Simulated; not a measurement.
Input:

```yaml
crystal:
  periodic: [false, false, false]
  atoms:
    - { symbol: Si, position_ang: [-0.137261, -1.029364, 0.141479] }
    - { symbol: O, position_ang: [1.432347, -0.528413, -0.387664] }
    - { symbol: H, position_ang: [0.038012, -2.456494, 0.611886] }
    - { symbol: H, position_ang: [-1.113471, -0.954399, -0.975764] }
    - { symbol: O, position_ang: [-0.80055, -0.113412, 1.379659] }
    - { symbol: H, position_ang: [0.707453, 1.59609, -0.714791] }
    - { symbol: "N", position_ang: [-0.245874, 1.961981, -0.765433] }
    - { symbol: H, position_ang: [2.097215, -1.195397, -0.132067] }
    - { symbol: H, position_ang: [-0.549047, -0.427381, 2.26827] }
    - { symbol: H, position_ang: [-0.714296, 1.46323, -1.527852] }
    - { symbol: H, position_ang: [-0.714428, 1.68356, 0.102478] }
basis:
  gaussian: { orbitals: "6-31G*" }
hamiltonian:
  xc: pbe
  dispersion: d4
relax:
  f_tol: 0.03
  max_steps: 50
```

Run as:

```bash
$ dft run input.yaml --threads 2 --pin off --max-ram 3072MiB --backend cpu --events-out ev --progress --plain --runs-dir out
```

Hardware: 2 threads of Intel(R) Xeon(R) Platinum 8488C (Sapphire Rapids) (shared host).

Problem. Roughly how long does this run take, and how much memory?

Solution. 12 s, with a peak of 0.14 GiB, for 10 ionic steps.
